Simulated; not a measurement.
Reactions of C$_{2}$H$_{5}$ClOSi, SMILES `C=C(Cl)O[SiH3]`.

Isolated molecules relaxed with PBE0-D4/def2-TZVP; ΔE leaves out vibrations. CCSD(T)/CBS is the MP2 limit (def2-TZVPP, def2-QZVPP) plus CCSD(T) − MP2 in def2-TZVPP, frozen cores. This one scheme is used for every species, atoms too. DFT in def2-TZVPP. Open shells (•) are unrestricted, without spin–orbit coupling. Spin–orbit coupling would lower the free atoms: a little for C, Cl, O, Si. Scalar relativity is left out up to krypton. One conformer a species, not always the lowest.

```csv
reaction,ωB97X-V (kJ/mol),HF/CBS(def2) (kJ/mol),CCSD(T)/CBS(def2) (kJ/mol)
`C=C(Cl)O[SiH3]` → `C=C(O)Cl` + `[SiH2]`,331,316,324
`C=C(Cl)O[SiH3]` + `COB(N)O` → `COB(N)O[SiH3]` + `C=C(O)Cl`,-2,-10,-1
`C=C(Cl)O[SiH3]` → 2 C• + Cl• + 5 H• + O• + Si•,3683,2652,3672
`C=C(Cl)O[SiH3]` → `O/C=C/[SiH2]Cl`,-79,-83,-82
`C=C(Cl)O[SiH3]` → `Cl[SiH]1CCO1`,-198,-184,-194
`C=C(Cl)O[SiH3]` + `O[Si](Cl)(Cl)Cl` → `[SiH3]O[Si](Cl)(Cl)Cl` + `C=C(O)Cl`,-19,-29,-18
`C=C(Cl)O[SiH3]` → `C[Si]1(Cl)CO1`,-148,-120,-147
`C=C(Cl)O[SiH3]` + H–F → `C=C(F)O[SiH3]` + HCl,-12,-30,4
`C=C(Cl)O[SiH3]` + `C[O][Zn][OH]` → `C[O][Zn][O][SiH3]` + `C=C(O)Cl`,-21,-37,-20
`C=C(Cl)O[SiH3]` + `CCO` → `C=C(Cl)OCC` + `O[SiH3]`,-12,-13,-14
```

Largest T1 diagnostic: 0.017, for `C[O][Zn][OH]`.

Wall-clock times of runs on species here: PBE0-D4/def2-TZVP vibrational analysis (10 runs), 0.9 s to 2.7 min each. They ran on 2 to 4 threads of various AMD EPYC, Arm Neoverse and Intel Xeon processors (where recorded), plus one NVIDIA H100 GPU for one of the runs. Some shared hosts and GPUs; development build.
